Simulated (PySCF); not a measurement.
## A series of derivatives of C[O+](C)[AlH3-]

Parent skeleton `[CH3:1][O+:2]([CH3:3])[AlH3-:4]`; one hydrogen on atom 1 is replaced by X. Hydrogens on one atom are averaged.

Gas phase, one computed conformer, rapidly exchanging positions averaged, non-relativistic Hamiltonian. Coordinates at the PBE0-D3(BJ)/def2-SVP level; shieldings: GIAO PBE0/pcSseg-1; PySCF.

δ = σ(ref) − σ, references computed at the same level: 13C (184.41 ppm), 1H (31.27 ppm) against TMS; 17O (334.56 ppm) against H2O; AlH4- for 27Al (489.28 ppm).

Parent (X = H): C1 62.8, O2 -0.8, C3 62.8, Al4 91.1, H(C1) 3.56, H(C3) 3.56, H(Al4) 4.19 ppm. Effects are Δδ = δ(X) − δ(H), positive for deshielding.

Question: Give Δδ (ppm) for X = COO-, iPr, BCl2, OCHO, OSiH3, CHF2, BMe2, OiPr, cBu.

Answer: 
```
    X                    SMILES     C1     O2    C3    Al4  H(C1)  H(C3)  H(Al4)
 COO-  C[O+]([AlH3-])CC(=O)[O-]   +7.1  +20.5  -7.5  -23.8  -0.11  +0.63   -0.21
  iPr      CC(C)C[O+](C)[AlH3-]  +21.7   +8.9  +1.4   -8.7  -0.17  +0.08   +0.00
 BCl2    C[O+]([AlH3-])CB(Cl)Cl  +11.4   +0.9  -1.4   +1.7  +0.46  +0.00   +0.08
 OCHO       C[O+]([AlH3-])COC=O  +25.6  +56.8  +0.5   +1.8  +2.02  +0.26   +0.08
OSiH3    C[O+]([AlH3-])CO[SiH3]  +32.3  +53.5  -5.5   -3.5  +1.41  +0.23   +0.12
 CHF2      C[O+]([AlH3-])CC(F)F  +10.6   +4.2  +2.4   +1.4  +0.09  +0.35   +0.08
 BMe2      CB(C)C[O+](C)[AlH3-]  +14.9   +1.0  +0.2   -4.0  +0.47  +0.07   -0.01
 OiPr     CC(C)OC[O+](C)[AlH3-]  +33.1  +50.7  -8.0   -4.7  +1.31  +0.03   +0.06
  cBu     C[O+]([AlH3-])CC1CCC1  +20.0  +28.1  -1.2   -5.6  +0.12  +0.04   +0.00
```

Question: Which position responds most, and to which substituents?

Answer: O2: from +0.9 ppm with BCl2 to +56.8 ppm with OCHO.

Unscaled 17O shifts of doubly bonded oxygen tend to come out too high, by tens of ppm or more. Experimental scales use liquid or dissolved standards, which lie at an offset from isolated H2O (liquid H2O: subtract about 36 ppm).

Time and hardware: 10 timed runs behind this (PBE0/pcSseg-1 NMR shielding; inputs of 13 to 23 atoms) took 8.4 to 84 s of wall time each (median 38 s), on one thread of various AMD EPYC and Arm Neoverse processors (where recorded). Some hosts were shared with other jobs.
